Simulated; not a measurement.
Results of a calculation; reference values are marked as such.
Problem. These are the eigenvalues of the occupied orbitals of an atom or ion with whole-number occupations (eV). Code: a radial shooting solver on a logarithmic mesh with Libxc functionals. Model: scalar-relativistic Kohn-Sham, PBE, spin-unpolarised, spherical densities, point nucleus.

1s: -146830.0
2s: -28599.60
2p: -22833.63
3s: -7531.418
3p: -5966.677
3d: -4816.894
4s: -2119.439
4p: -1611.099
4d: -1172.865
4f: -732.8942
5s: -593.4132
5p: -428.8588
5d: -275.8621
6s: -181.5042
6p: -135.4053
5f: -132.1589

Which element is it, and in what charge state? The configuration may be excited.

Solution. Z = 101, mendelevium, charge +8: Md8+ in [Rn] 5f7. The list shows which subshells hold electrons but not how many an open one holds; the 1s level, -5395.9 hartree, gives Z - s = 103.9 by -(Z - s)^2/2, which with screening and relativity narrows Z to a few neighbours, and the depths of the outer levels then fix element, charge and occupations together.

Cost: the calculation behind this needed 0.21 s on one thread (processor not recorded).
